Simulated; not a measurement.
Values are calculated unless marked as measured or tabulated.
Sg0.9+, configuration [Rn] 5f14 6d4 7s1.1 (fractional occupations, a model configuration).

Code: a radial shooting solver on a logarithmic mesh with Libxc functionals. Model: scalar-relativistic Kohn-Sham, PBE, spin-unpolarised, spherical densities, finite nucleus; Fermi nuclear charge, rms radius 5.97 fm (estimated from 0.836 A^(1/3) + 0.57 fm).

Energy parts (hartree):
| part | energy |
|---|---|
| total | -40454.0723 |
| kinetic | 51248.7581 |
| electron-nucleus | -105737.1771 |
| Hartree | 14648.3279 |
| exchange-correlation | -613.9812 |

Orbitals (lengths in bohr, moments of r in powers of bohr; <r^-3> diverges for s and p1/2; r(90%) holds 90 % of the orbital's charge):
orbital  occ.  eigenvalue (hartree)   <1/r>  <r^-3>  r(90%)      <r^2>
1s          2             -6089.637   163.2       -  0.0205  0.0001702
2s          2             -1207.271   38.56       -  0.0718   0.002493
2p          6             -941.1198   29.09   89220  0.0734   0.002455
3s          2             -318.4348   13.93       -   0.174    0.01609
3p          6             -246.7641   11.35   22920   0.189    0.01853
3d         10             -197.9538   10.31    2179   0.179    0.01569
4s          2             -88.01852   6.108       -   0.362    0.07227
4p          6             -64.76238   5.115    6482   0.403    0.08872
4d         10             -46.16037   4.597   576.2   0.425    0.09568
4f         14             -28.09979   4.250   134.5   0.421    0.08818
5s          2             -21.51993   2.864       -   0.712     0.2862
5p          6             -13.92278   2.389    1761   0.821     0.3767
5d         10              -7.35302   2.023   134.5   0.957     0.4963
6s          2              -3.57698   1.244       -    1.53      1.304
6p          6              -1.73236  0.9490   292.2    1.97      2.111
5f         14              -1.34227   1.521   19.75    1.33     0.8831
7s        1.1              -0.47254  0.4410       -    4.14      9.130
6d          4              -0.37213  0.5783   9.631    3.45      5.815

The highest occupied level is 6d at -10.126 eV. Summed over all electrons, <r^2> = 71.92 bohr^2, which gives a Langevin (diamagnetic) susceptibility term of -57 x 10^-6 cm^3/mol.

Cost: the calculation behind this took 0.26 s (wall time) on one thread (processor not recorded).
